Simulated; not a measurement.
Ionisation of the actinium ion Ac+, [Rn] 7s2, to [Rn] 7s1 as the strength of local exchange is varied. Calculated with a radial shooting solver on a logarithmic mesh with Libxc functionals: scalar-relativistic Kohn-Sham, Slater X-alpha exchange (alpha = 2/3 is LDA exchange), no correlation, spin-polarised, spherical densities, finite nucleus; Fermi nuclear charge, rms radius 5.6697 fm.

alpha	E(Ac+) (hartree)	exchange (hartree)	IE (eV)	-e of the level emptied (eV)	<r> of it (bohr)
0.596	-25623.8926	-376.6779	10.481	8.102 (7s)	4.046
0.642	-25653.1956	-406.2075	10.742	8.375 (7s)	4.001
0.667	-25669.1351	-422.2837	10.885	8.526 (7s)	3.977
0.746	-25719.5679	-473.2114	11.344	9.009 (7s)	3.905
0.851	-25786.7498	-541.1988	11.967	9.671 (7s)	3.813
1.001	-25883.0227	-638.9147	12.887	10.653 (7s)	3.691
1.006	-25886.2378	-642.1839	12.918	10.687 (7s)	3.687

NIST Atomic Spectra Database: 11.75 +/- 0.03 eV (semi-empirical). The Delta-SCF value meets it near alpha = 0.81.

Beside tabulated values, note that scalar-relativistic runs lack spin-orbit coupling.

Timing: 14 timed runs behind this took 0.38 to 0.4 s of wall time each (median 0.39 s), on one thread (processor not recorded).
